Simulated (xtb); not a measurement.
H2BO2, charge +1, singlet, from a rough starting geometry (a state made from the parent by changing its charge); GFN2-xTB in xtb 6.7.1.

Input for xtb:
```
$ xtb mol.xyz --gfn 2 --chrg 1 --opt vtight --json

# file mol.xyz
5

O      1.18916519     0.12216009    -0.42023513
B     -0.01933356    -0.02290712    -0.04450494
O     -1.18094050    -0.17339139     0.42429895
H      2.04677343     0.15898181    -0.68139976
H     -2.02904322    -0.06144161     0.75876136
```

It wrote (shortened):

```
   ID    Z sym.   atoms
    1    8 O      1, 3
    2    5 B      2
    3    1 H      4, 5

           -------------------------------------------------
          |                Calculation Setup                |
           -------------------------------------------------

           -------------------------------------------------
          |                 G F N 2 - x T B                 |
           -------------------------------------------------

          ...................................................
          :                      SETUP                      :
          :.................................................:
          :  # basis functions                  14          :
          :  # atomic orbitals                  14          :
          :  # shells                            8          :
          :  # electrons                        16          :
          :  max. iterations                   250          :
          :  Hamiltonian                  GFN2-xTB          :
          :  restarted?                      false          :
          :  GBSA solvation                  false          :
          :  PC potential                    false          :
          :  electronic temp.          300.0000000     K    :
          :  accuracy                    1.0000000          :
          :  -> integral cutoff          0.2500000E+02      :
          :  -> integral neglect         0.1000000E-07      :
          :  -> SCF convergence          0.1000000E-05 Eh   :
          :  -> wf. convergence          0.1000000E-03 e    :
          :  Broyden damping             0.4000000          :
          :  net charge                          1          :
          :  unpaired electrons                  0          :
          ...................................................

 iter      E             dE          RMSdq      gap      omega  full diag
   1    -10.0911668 -0.100912E+02  0.106E+01    8.58       0.0  T
   2    -10.0978344 -0.666757E-02  0.613E+00    9.03       1.0  T
   3    -10.0871451  0.106893E-01  0.186E+00    8.45       1.0  T
   4    -10.1040955 -0.169504E-01  0.903E-01    8.87       1.0  T
   5    -10.0965321  0.756340E-02  0.130E+00    9.66       1.0  T
   6    -10.1070077 -0.104755E-01  0.148E-01    9.17       1.0  T
   7    -10.1070866 -0.789126E-04  0.941E-02    9.08       1.0  T
   8    -10.1071366 -0.500470E-04  0.127E-02    9.11       3.5  T
   9    -10.1071360  0.590971E-06  0.122E-02    9.12       3.7  T
  10    -10.1071371 -0.104341E-05  0.612E-04    9.11      73.1  T
  11    -10.1071371 -0.224225E-08  0.126E-04    9.11     355.9  T
  12    -10.1071371 -0.332783E-10  0.237E-05    9.11    1887.1  T

   *** convergence criteria satisfied after 12 iterations ***

         :::::::::::::::::::::::::::::::::::::::::::::::::::::
         ::                     SUMMARY                     ::
         :::::::::::::::::::::::::::::::::::::::::::::::::::::
         :: total energy              -9.994496103270 Eh    ::
         :: gradient norm              0.178139948561 Eh/a0 ::
         :: HOMO-LUMO gap              9.112729897503 eV    ::
         ::.................................................::
         :: SCC energy               -10.107137227467 Eh    ::
         :: -> isotropic ES            0.164313785067 Eh    ::
         :: -> anisotropic ES         -0.011318793608 Eh    ::
         :: -> anisotropic XC         -0.001640897836 Eh    ::
         :: -> dispersion             -0.000880034882 Eh    ::
         :: repulsion energy           0.112641124196 Eh    ::
         :: add. restraining           0.000000000000 Eh    ::
         :: total charge               1.000000000000 e     ::
         :::::::::::::::::::::::::::::::::::::::::::::::::::::

      -----------------------------------------------------------
     |                   =====================                   |
     |                        A N C O P T                        |
[...]
 * total energy  :   -10.0048756 Eh     change       -0.9192696E-05 Eh
 * total energy  :   -10.0048841 Eh     change       -0.8502943E-05 Eh
 * total energy  :   -10.0048877 Eh     change       -0.3592990E-05 Eh
 * total energy  :   -10.0048891 Eh     change       -0.1444972E-05 Eh
 * total energy  :   -10.0048893 Eh     change       -0.2233430E-06 Eh
 * total energy  :   -10.0048895 Eh     change       -0.1609539E-06 Eh
 * total energy  :   -10.0048901 Eh     change       -0.6004600E-06 Eh
 * total energy  :   -10.0048912 Eh     change       -0.1083080E-05 Eh
 * total energy  :   -10.0048914 Eh     change       -0.2568895E-06 Eh
 * total energy  :   -10.0048909 Eh     change        0.5405791E-06 Eh
 * total energy  :   -10.0048917 Eh     change       -0.7697091E-06 Eh
 * total energy  :   -10.0048917 Eh     change       -0.8900219E-07 Eh
   *** GEOMETRY OPTIMIZATION CONVERGED AFTER 25 ITERATIONS ***
         :: total energy             -10.004891746317 Eh    ::
[...]
         :: -> dispersion             -0.000883267448 Eh    ::
         :: repulsion energy           0.118602040189 Eh    ::
         :: add. restraining           0.000000000000 Eh    ::
         :: total charge               1.000000000000 e     ::
         :::::::::::::::::::::::::::::::::::::::::::::::::::::

           -------------------------------------------------
          |                Property Printout                |
           -------------------------------------------------

    * Orbital Energies and Occupations

         #    Occupation            Energy/Eh            Energy/eV
      -------------------------------------------------------------
         1        2.0000           -0.9696035             -26.3843
         2        2.0000           -0.9695498             -26.3828
         3        2.0000           -0.9008179             -24.5125
         4        2.0000           -0.8649529             -23.5366
         5        2.0000           -0.8189149             -22.2838
         6        2.0000           -0.8186698             -22.2771
         7        2.0000           -0.7450703             -20.2744
         8        2.0000           -0.7447345             -20.2653 (HOMO)
         9                         -0.3738062             -10.1718 (LUMO)
        10                         -0.3727558             -10.1432
        11                         -0.2968245              -8.0770
        12                         -0.1148131              -3.1242
        13                          0.2497053               6.7948
        14                          1.2896008              35.0918
      -------------------------------------------------------------
                  HL-Gap            0.3709283 Eh           10.0935 eV
             Fermi-level           -0.5592704 Eh          -15.2185 eV

     #   Z          covCN         q      C6AA      α(0)
     1   8 O        1.595    -0.222    17.727     5.682
     2   5 B        1.578     0.544    30.843    11.704
     3   8 O        1.595    -0.222    17.726     5.682
     4   1 H        0.806     0.450     0.403     0.997
     5   1 H        0.806     0.450     0.403     0.997

 Mol. C6AA /au·bohr⁶  :        225.240838
 Mol. C8AA /au·bohr⁸  :       5779.958811
 Mol. α(0) /au        :         25.061069

Wiberg/Mayer (AO) data.
largest (>0.10) Wiberg bond orders for each atom

 ---------------------------------------------------------------------------
     #   Z sym  total        # sym  WBO       # sym  WBO       # sym  WBO
 ---------------------------------------------------------------------------
     1   8 O    2.629 --     2 B    1.682     4 H    0.778     3 O    0.164
     2   5 B    3.392 --     3 O    1.682     1 O    1.682
     3   8 O    2.629 --     2 B    1.682     5 H    0.778     1 O    0.164
     4   1 H    0.798 --     1 O    0.778
     5   1 H    0.798 --     3 O    0.778
 ---------------------------------------------------------------------------

Topologies differ in total number of bonds
Writing topology from bond orders to xtbtopo.mol

molecular dipole:
                 x           y           z       tot (Debye)
 q only:        0.002       0.005       0.013
   full:        0.002       0.004       0.013       0.035
molecular quadrupole (traceless):
                xx          xy          yy          xz          yz          zz
 q only:       10.638       0.943      -6.382      -6.089      -0.337      -4.256
  q+dip:       12.573       1.037      -7.551      -7.202      -0.371      -5.022
   full:       11.269       0.847      -6.776      -6.462      -0.304      -4.493

optimized geometry written to: xtbopt.xyz

           -------------------------------------------------
          | TOTAL ENERGY              -10.004891746317 Eh   |
          | GRADIENT NORM               0.000167293476 Eh/α |
          | HOMO-LUMO GAP              10.093473000490 eV   |
           -------------------------------------------------

normal termination of xtb
```
